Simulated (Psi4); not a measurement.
A dimer, ClF ··· H2Se (SMILES FCl and [SeH2]); the first 2 atoms form monomer A.

```
5

F      0.8205     0.0000     0.0000
Cl    -0.8205     0.0000     0.0000
Se    -3.7749     0.2834     0.3816
H     -3.7683     1.6472    -0.1682
H     -5.0419    -0.0208    -0.2998
```

**Question.** What interaction energy does SAPT0/jun-cc-pVDZ, frozen core run with Psi4 1.11 give, and which attractive term is the largest?

**Answer.** Total -3.28 kJ/mol: electrostatics -27.94, exchange 55.73, induction -19.61, dispersion -11.47. The most attractive term is electrostatics.
